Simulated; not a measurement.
Program: an electronic-structure code. Geometries: PBE0-D4/def2-TZVP. ΔE: electronic, gas phase. CBS: MP2 limit from def2 TZ/QZ plus the TZ coupled-cluster correction, frozen cores. DFT in def2-TZVPP. Scalar relativity is left out up to krypton. One conformer a species, not always the lowest.

Consider the isomerisation: `[NH2][Zn][O][SiH3]` → `O[SiH2][NH][ZnH]`.

```json
{"level": "r2SCAN-D4", "ΔE (eV)": "-0.39"}
{"level": "ωB97X-V", "ΔE (eV)": "-0.34"}
{"level": "HF/def2-QZVPP", "ΔE (eV)": "-0.25"}
{"level": "CCSD/CBS(def2)", "ΔE (eV)": "-0.29"}
```

Task: What does CCSD(T)/CBS give? (An estimate is asked.)

Result: Computed: -0.30 eV. The listed levels differ from it by -0.09, -0.04, 0.05, 0.01 eV.

Largest T1 diagnostic among the species: 0.015.

From PBE to PBE0 (25 % exact exchange), in def2-TZVPP and without D4, ΔE moves by −0.05 eV. The D4 term adds −0.07 eV with B3LYP and −0.04 eV with PBE0; it sums over pairs of atoms, weighted by their polarisabilities, and B3LYP, whose exchange is more repulsive, gets the larger term.

B3LYP here is the variant with VWN-RPA as its local correlation; programs differ in this.

Wall-clock times of runs on species here (9 atoms): PBE0-D4/def2-TZVPP single point (2 runs), 3.2 s each; PBE0-D4/def2-TZVP vibrational analysis, 1.9 min. They ran on 4 threads of Arm Neoverse V1. The hosts were shared, and the program was a development build.
